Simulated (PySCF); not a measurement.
## NMR problem set

PySCF 2.14.0 with density-fitted response routines calculation with J: B3LYP/pcJ-1 (spin–dipole term left out of most H,H and C,H couplings), geometry from GFN2-xTB and shieldings: GIAO PBE0/pcSseg-1; isolated molecule, no relativistic terms, a single conformation, averaged over atoms made equivalent by symmetry, fast rotation or ring inversion.

Chemical shifts δ = σref − σ; 1H (31.72 ppm), 13C (186.93 ppm) vs TMS, all at this level. Multiplet labels drop J under 1 Hz and among equivalent protons, and merge close values. Unscaled 3J(H,H) run several per cent high. Where no couplings were computed, multiplicities follow the n + 1 count of equivalent neighbours, and m marks all less simple cases (inequivalent or close neighbours, rings, F or P nearby). Vicinal couplings that depend on rotamer populations or ring flexing (ring, CH–CH, X–H and H–F types) are those of the one conformer. One-bond C–F couplings are unscaled and too large by tens of Hz. Shifts are as computed. Against solution values, carbons near 30 ppm lie about +3 ppm off and those near 130 ppm about +5 ppm. Of 1211 compounds with measured shifts, 218 miss one by over three times the rms of a fit or turn the order of signals round; such compounds aren't used in these exercises. Across acyclic CH2–CH2 and CH–CH2 bonds, 3J(H,H) assumes equally populated rotamers. OH and NH positions are gas-phase values without hydrogen bonding to other molecules.

Question: C$_{8}$H$_{12}$N$_{2}$. 1H NMR (300 MHz, computed): δ 10.28 (br s, 1H), 2.58 (m, 1H), 2.51 (m, 1H), 2.38 (m, 1H), 2.28 (m, 1H), 2.07 (d, 2H), 2.05 (m, 1H), 1.86 (m, 1H), 1.67 (m, 1H), 1.22 (m, 1H), 1.04 (m, 1H). 13C{1H} NMR (computed): δ 182.5, 123.9, 43.8, 41.7, 40.4, 38.4, 36.8, 24.9. Identify the compound.

Answer: SMILES N#CCC1CCC(=N)CC1. The formula gives 4 degrees of unsaturation (1 ring in the answer). 8 carbon signals for 8 carbons: no two carbons are equivalent. Carbon types of the structure: 2 × C, 1 × CH, 5 × CH2, leaving 1 H on heteroatoms. δC 182.5: C=N carbon. δC 123.9: nitrile carbon; C≡N carbons fall here, among the sp2 signals but without a proton. δC 40.4: sp3 CH in a ring; aliphatic region, no heteroatom directly attached. δH 10.28: hydrogen on an imine nitrogen; labile proton, position sensitive to the medium.

The shifts were computed for this structure.

Question: C$_{5}$H$_{5}$FO. 1H NMR (300 MHz, computed): δ 9.56 (t, J = 1.2 Hz, 1H), 4.95 (dt, J = 52.1, 5.8 Hz, 2H), 2.79 (dtd, J = 27.4, 5.8, 1.2 Hz, 2H). 13C{1H} NMR (computed): δ 180.7 (CH), 104.3 (C), 87.5 (C), 86.2 (CH2, d, J = 234.6 Hz), 25.0 (CH2, d, J = 20.9 Hz). Identify the compound.

Answer: SMILES O=CC#CCCF. Rings plus π bonds: 3 (no ring in the answer). 5 carbon signals for 5 carbons: no two carbons are equivalent. Carbon types of the structure: 2 × C, 1 × CH, 2 × CH2, which accounts for all hydrogens. δC 180.7: aldehyde carbonyl carbon; the double bond to the heteroatom, with no lone-pair donor beside it, deshields it most. δC 104.3, 87.5: alkyne carbon; sp carbons lie upfield of alkene carbons because the cylindrical π system leaves one tensor component strongly shielded. δC 86.2: sp3 CH2 bonded to F; the inductive effect lowers its shielding. δH 9.56: hydrogen on an aldehyde carbonyl carbon; deshielded by the polar, anisotropic C=O bond. The protons at 2.79 and 4.95 share a coupling of 5.8 Hz (vicinal).

The data come from this structure; uniqueness wasn't tested.

Wall-clock times: PBE0/pcSseg-1 NMR shielding (2 runs, 12 to 22 atoms), 20 to 58 s each; B3LYP/pcJ-1 indirect spin-spin coupling (12 atoms), 43 s. They ran on one thread (processor not recorded). This isn't a like-for-like benchmark.
